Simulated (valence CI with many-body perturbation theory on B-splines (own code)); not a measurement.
Values are calculated unless marked as measured or tabulated.
# Level structure of Cf⁶⁶⁺

Method: configuration interaction combined with many-body perturbation theory (CI+MBPT): four valence electrons over a frozen Dirac-Fock core [Ar] 3d10, a basis of 11 s, 11 p, 9 d, 7 f, 5 g, 2 h, 1 i functions for each j, with the one-electron correlation potential Σ1 (screened to all orders), the two-electron term Σ2, the three-electron term Σ3, Breit, model QED; selected single and double excitations, second order for the rest (own B-spline code, finite nucleus).

The last digits are not significant, and no measured levels were compared; by estimate large intervals hold to a few tenths of a per cent, small ones and those within an open d or f shell to about a per cent.

Levels 1 to 45 of 71, with energies above the lowest level, (4s^2 4p1/2^2) J=0. "Leading %" is the weight of the configuration and term that name the level; weights of strongly mixed levels are sums over their largest components and can fall short. In the jj column 3d3/2^4 stands for four electrons in 3d with j = 3/2.

| No. | Configuration | Term | J | E (eV) | Leading % | g | Leading jj |
| --- | --- | --- | --- | --- | --- | --- | --- |
| 1 | 4s²4p² | ³P | 0 | 0.0 | 68 |  | 4s^2 4p1/2^2 (100 %) |
| 2 | 4s²4p² | ³P | 1 | 435.2 | 100 | 1.492 | 4s^2 4p1/2 4p3/2 (100 %) |
| 3 | 4s²4p² | ¹D | 2 | 441.3 | 65 | 1.160 | 4s^2 4p1/2 4p3/2 (100 %) |
| 4 | 4s4p³ | ³P° | 2 | 601.1 | 48 | 1.511 | 4s 4p1/2^2 4p3/2 (99 %) |
| 5 | 4s4p³ | ³D° | 1 | 622.3 | 30 | 1.111 | 4s 4p1/2^2 4p3/2 (94 %) |
| 6 | 4s²4p4d | ³F° | 2 | 675.6 | 75 | 0.753 | 4s^2 4p1/2 4d3/2 (100 %) |
| 7 | 4s²4p4d | ³D° | 1 | 704.6 | 48 | 0.843 | 4s^2 4p1/2 4d3/2 (94 %) |
| 8 | 4s²4p4d | ³P° | 2 | 778.1 | 47 | 1.283 | 4s^2 4p1/2 4d5/2 (99 %) |
| 9 | 4s²4p4d | ³F° | 3 | 779.9 | 49 | 1.104 | 4s^2 4p1/2 4d5/2 (99 %) |
| 10 | 4s4p²4d | ³D | 1 | 843.4 | 47 | 0.464 | 4s 4p1/2^2 4d3/2 (100 %) |
| 11 | 4s4p²4d | ³D | 2 | 849.5 | 30 | 1.115 | 4s 4p1/2^2 4d3/2 (99 %) |
| 12 | 4s²4p² | ³P | 2 | 881.5 | 65 | 1.319 | 4s^2 4p3/2^2 (99 %) |
| 13 | 4s²4p² | ¹S | 0 | 895.1 | 67 |  | 4s^2 4p3/2^2 (99 %) |
| 14 | 4s4p²4d | ³D | 3 | 941.9 | 37 | 1.335 | 4s 4p1/2^2 4d5/2 (98 %) |
| 15 | 4s4p²4d | ³F | 2 | 954.0 | 26 | 1.036 | 4s 4p1/2^2 4d5/2 (98 %) |
| 16 | 4s4p³ | ³D° | 2 | 1028.9 | 49 | 1.552 | 4s 4p1/2 4p3/2^2 (98 %) |
| 17 | 4s²4p4f | ³G | 3 | 1035.0 | 73 | 0.815 | 4s^2 4p1/2 4f5/2 (99 %) |
| 18 | 4s4p³ | ³D° | 3 | 1042.7 | 98 | 1.319 | 4s 4p1/2 4p3/2^2 (98 %) |
| 19 | 4s²4p4f | ³F | 2 | 1044.7 | 46 | 0.877 | 4s^2 4p1/2 4f5/2 (99 %) |
| 20 | 4s4p³ | ³P° | 0 | 1051.0 | 95 |  | 4s 4p1/2 4p3/2^2 (95 %) |
| 21 | 4s4p³ | ³P° | 1 | 1063.1 | 41 | 1.301 | 4s 4p1/2 4p3/2^2 (95 %) |
| 22 | 4s4p³ | ¹D° | 2 | 1064.6 | 70 | 1.084 | 4s 4p1/2 4p3/2^2 (92 %) |
| 23 | 4s4p³ | ³S° | 1 | 1066.9 | 34 | 1.336 | 4s 4p1/2 4p3/2^2 (99 %) |
| 24 | 4s²4p4f | ³D | 3 | 1068.2 | 52 | 1.195 | 4s^2 4p1/2 4f7/2 (98 %) |
| 25 | 4s²4p4f | ³G | 4 | 1068.7 | 42 | 1.076 | 4s^2 4p1/2 4f7/2 (99 %) |
| 26 | 4s²4p4d | ³D° | 2 | 1135.3 | 49 | 1.051 | 4s^2 4p3/2 4d3/2 (91 %) |
| 27 | 4s²4p4d | ³F° | 3 | 1137.4 | 49 | 1.075 | 4s^2 4p3/2 4d3/2 (97 %) |
| 28 | 4s²4p4d | ³P° | 0 | 1138.2 | 95 |  | 4s^2 4p3/2 4d3/2 (95 %) |
| 29 | 4s²4p4d | ³P° | 1 | 1138.3 | 54 | 1.092 | 4s^2 4p3/2 4d3/2 (95 %) |
| 30 | 4s4p²4f | ³F° | 2 | 1204.0 | 45 | 0.643 | 4s 4p1/2^2 4f5/2 (99 %) |
| 31 | 4s4p²4f | ³F° | 3 | 1206.1 | 29 | 1.057 | 4s 4p1/2^2 4f5/2 (98 %) |
| 32 | 4s²4p4d | ³F° | 4 | 1207.4 | 99 | 1.240 | 4s^2 4p3/2 4d5/2 (99 %) |
| 33 | 4s²4p4d | ³P° | 2 | 1215.9 | 44 | 1.222 | 4s^2 4p3/2 4d5/2 (98 %) |
| 34 | 4p⁴ | ³P | 2 | 1229.0 | 58 | 1.305 | 4p1/2^2 4p3/2^2 (87 %) |
| 35 | 4s²4p4d | ³D° | 3 | 1232.8 | 64 | 1.210 | 4s^2 4p3/2 4d5/2 (97 %) |
| 36 | 4s4p²4f | ³F° | 4 | 1233.8 | 39 | 1.250 | 4s 4p1/2^2 4f7/2 (99 %) |
| 37 | 4s²4p4d | ¹P° | 1 | 1238.0 | 62 | 1.070 | 4s^2 4p3/2 4d5/2 (98 %) |
| 38 | 4s4p²4f | ³F° | 3 | 1239.5 | 25 | 1.011 | 4s 4p1/2^2 4f7/2 (97 %) |
| 39 | 4p⁴ | ¹S | 0 | 1241.5 | 56 |  | 4p1/2^2 4p3/2^2 (85 %) |
| 40 | 4s4p²4d | ⁵D | 1 | 1264.8 | 50 | 1.115 | 4s 4p1/2 4p3/2 4d3/2 (100 %) |
| 41 | 4s4p²4d | ⁵D | 0 | 1264.8 | 79 |  | 4s 4p1/2 4p3/2 4d3/2 (94 %) |
| 42 | 4s4p²4d | ⁵F | 2 | 1265.6 | 43 | 1.072 | 4s 4p1/2 4p3/2 4d3/2 (94 %) |
| 43 | 4s4p²4d | ⁵F | 3 | 1269.9 | 42 | 1.121 | 4s 4p1/2 4p3/2 4d3/2 (98 %) |
| 44 | 4s4p²4d | ³G | 4 | 1282.6 | 33 | 1.148 | 4s 4p1/2 4p3/2 4d3/2 (97 %) |
| 45 | 4s4p²4d | ³F | 2 | 1293.3 | 62 | 0.924 | 4s 4p1/2 4p3/2 4d3/2 (95 %) |

The ionisation energy to 4s²4p ²P°1/2 of the next ion comes out as 5100.4 eV (NIST: 5100 ± 40 eV (theoretical)). All 71 levels together are meant to be complete up to 1440.4 eV.

Cost: the run behind this took 3.1 min of wall time on one thread of Arm Neoverse V2. The host was shared with other jobs.
